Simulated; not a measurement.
A set of 12 reactions (redistribution), with CCSD(T)/CBS values in kJ/mol:

| reaction | ΔE |
| --- | --- |
| `CB(O)Br` + `BC#CBO` → `BB(O)Br` + `CC#CBO` | 104.8 |
| `C[O][Mg][Br]` + `NB1CC1Br` → `C[O][Mg][NH2]` + `BrB1CC1Br` | 204.9 |
| `C#C[SiH](F)Cl` + `F[Si](Cl)(Cl)I` → `F[SiH](Cl)I` + `C#C[Si](F)(Cl)Cl` | -5.2 |
| `O[SiH2]N[SiH2]Cl` + `NB(F)[SeH]` → `N[SiH2]N[SiH2]O` + `FB(Cl)[SeH]` | 77.3 |
| `O=[CH][SnH3]` + `[CH3][Al]([SiH3])[Cl]` → `[CH3][SnH2][CH]=O` + `[SiH3][AlH][Cl]` | 14.4 |
| `C=NB(F)Br` + `[NH2][Mg][OH]` → `C=NB(O)F` + `[NH2][Mg][Br]` | -139.4 |
| `F[SiH2][CH2][GeH3]` + `BO[SiH](O)F` → `O[SiH](F)O[SiH2]F` + `B[CH2][GeH3]` | -8.6 |
| `O[SiH]1[SiH2]CS1` + `[F][Sn]([F])([F])[SiH3]` → `F[SiH]1[SiH2]CS1` + `[OH][Sn]([F])([F])[SiH3]` | -12.2 |
| `O[SiH2]N[SiH2]Cl` + `C#C[Si](Cl)(Cl)Cl` → `C#C[SiH2]O` + `Cl[SiH2]N[Si](Cl)(Cl)Cl` | -3.3 |
| `CBCOC` + `[SiH3][AlH][S][SiH3]` → `CBS[SiH3]` + `CO[CH2][AlH][SiH3]` | 69.4 |
| `C=CBBr` + `N[SiH](Cl)Br` → `BrBBr` + `C=C[SiH](N)Cl` | 37.5 |
| `C[S][Al]([F])[F]` + `[NH2][Ga]([Cl])[Cl]` → `C[S][Al]([F])[Cl]` + `[NH2][Ga]([F])[Cl]` | 56.7 |

Gas-phase electronic energies from the program, PBE0-D4/def2-TZVP geometries. CBS: MP2 limit from def2 TZ/QZ plus the TZ coupled-cluster correction, frozen cores. Functionals use def2-TZVPP. B3LYP here is the variant with VWN-RPA as its local correlation; programs differ in this. Elements past krypton have def2 core potentials. For Br, Ga, Ge, I, Mg, Se, Sn outer-core shells are correlated without core-valence functions, which leaves a few kJ/mol of doubt a bond. Scalar relativity is left out up to krypton. One conformer a species, not always the lowest.

Question: Give the mean, mean absolute and largest difference (level minus CCSD(T)/CBS, kJ/mol) for: PBE-D4, r2SCAN-D4, PBE0-D4, B3LYP-D4, B2PLYP, r2SCAN, PBE0, B3LYP, HF/def2-TZVPP, CCSD(T)/def2-TZVPP, MP2/def2-QZVPP, SCS-MP2/def2-QZVPP, HF/CBS(def2), MP2/CBS(def2). (Estimate.)

Answer: The calculation gave: 
```json
{"level": "PBE-D4", "mean": "0.7", "mean absolute": "4.3", "largest": "9.8"}
{"level": "r2SCAN-D4", "mean": "1.7", "mean absolute": "3.6", "largest": "11.2"}
{"level": "PBE0-D4", "mean": "1.4", "mean absolute": "3.8", "largest": "9.8"}
{"level": "B3LYP-D4", "mean": "1.6", "mean absolute": "2.7", "largest": "7.6"}
{"level": "B2PLYP", "mean": "1.0", "mean absolute": "2.6", "largest": "5.9"}
{"level": "r2SCAN", "mean": "1.8", "mean absolute": "3.8", "largest": "11.2"}
{"level": "PBE0", "mean": "1.6", "mean absolute": "4.5", "largest": "11.5"}
{"level": "B3LYP", "mean": "2.0", "mean absolute": "3.9", "largest": "10.2"}
{"level": "HF/def2-TZVPP", "mean": "2.3", "mean absolute": "10.9", "largest": "-40.9"}
{"level": "CCSD(T)/def2-TZVPP", "mean": "-1.2", "mean absolute": "2.0", "largest": "-4.7"}
{"level": "MP2/def2-QZVPP", "mean": "0.0", "mean absolute": "1.5", "largest": "6.1"}
{"level": "SCS-MP2/def2-QZVPP", "mean": "-0.2", "mean absolute": "1.2", "largest": "2.4"}
{"level": "HF/CBS(def2)", "mean": "2.6", "mean absolute": "11.1", "largest": "-39.8"}
{"level": "MP2/CBS(def2)", "mean": "0.5", "mean absolute": "1.9", "largest": "7.8"}
```

The largest T1 diagnostic in the set is 0.016, for `BC#CBO` (customary mark 0.02).

CCSD(T)/CBS is a level of theory with its own doubt, and the functionals carry their triple-zeta basis error, so these figures describe this set and don't rank the functionals.

Wall times of runs on species here (4 to 14 atoms): PBE-D4/def2-TZVPP single point (47 runs), 0.6 to 8 s each on 2 to 4 threads, plus one NVIDIA H100 GPU for one of the runs; r2SCAN-D4/def2-TZVPP single point (47 runs), 1 to 12 s each on 2 to 4 threads, plus one NVIDIA H100 GPU for one of the runs; B3LYP-D4/def2-TZVPP single point (47 runs), 0.75 to 15 s each on 2 to 4 threads, plus one NVIDIA H100 GPU for one of the runs; MP2/def2-QZVPP single point (46 runs), 2.5 to 42 s each on 2 to 4 threads, plus one NVIDIA H100 GPU for one of the runs; PBE0-D4/def2-TZVP relaxation (47 runs), 4.9 s to 4.9 min each on 2 to 4 threads, plus one NVIDIA H100 GPU for one of the runs; PBE0-D4/def2-TZVP vibrational analysis (39 runs), 16 s to 4.4 min each on 2 to 4 threads. They ran on various AMD EPYC, Arm Neoverse and Intel Xeon processors (where recorded). Some hosts and some GPUs were shared, so the times are rough. The program was a development build.
